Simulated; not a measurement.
The same atomization along the group Mg, Zn, Cd.

Program: an electronic-structure code. Geometries: PBE0-D4/def2-TZVP. ΔE: electronic, gas phase. CCSD(T)/CBS is the MP2 limit (def2-TZVPP, def2-QZVPP) plus CCSD(T) − MP2 in def2-TZVPP, frozen cores. This one scheme is used for every species, atoms too. For atomizations the MP2-based limit and the directly extrapolated one differ by several kJ/mol either way, and by 10 to 25 for some Ge, Se and Sn compounds, so smaller differences from it don't rank the levels. DFT in def2-TZVPP. No spin–orbit coupling; open shells (•) take unrestricted orbitals. Spin–orbit coupling would lower the free atoms: a little for C. Elements past krypton have def2 core potentials. For Cd, Mg outer-core shells are correlated without core-valence functions, so the limit isn't a true one: a few kJ/mol of doubt a bond, and 10 to 20 or more in all where bonds break to atoms. Scalar relativity is left out up to krypton. Each species was taken in one conformer, which may not be the lowest.

```json
{"reaction": "`C[CH](C)[Mg][NH2]` → 3 C• + 9 H• + N• + Mg (atom)", "revPBE-D4 (kJ/mol)": "4934", "B97M-V (kJ/mol)": "4956"}
{"reaction": "`C[CH](C)[Zn][NH2]` → 3 C• + 9 H• + N• + Zn (atom)", "revPBE-D4 (kJ/mol)": "4903", "B97M-V (kJ/mol)": "4917"}
{"reaction": "`C[CH](C)[Cd][NH2]` → 3 C• + 9 H• + N• + Cd (atom)", "revPBE-D4 (kJ/mol)": "4818", "B97M-V (kJ/mol)": "4824"}
```

Q: Give the CCSD(T)/CBS values in the same order. (Estimate.)

A: The calculation gave: 4974, 4929, 4838 kJ/mol.

Largest T1 diagnostic: 0.017, for Zn (atom).

Wall-clock times of runs on species here (14 atoms): revPBE-D4/def2-TZVPP single point (3 runs), 1.1 to 9.5 s each on 2 to 4 threads; PBE0-D4/def2-TZVP vibrational analysis (2 runs), 91 s to 5.1 min each on 4 threads. They ran on AMD EPYC 9R45 or Arm Neoverse V1 (where recorded). Some hosts were shared, so the times are rough. The program was a development build.
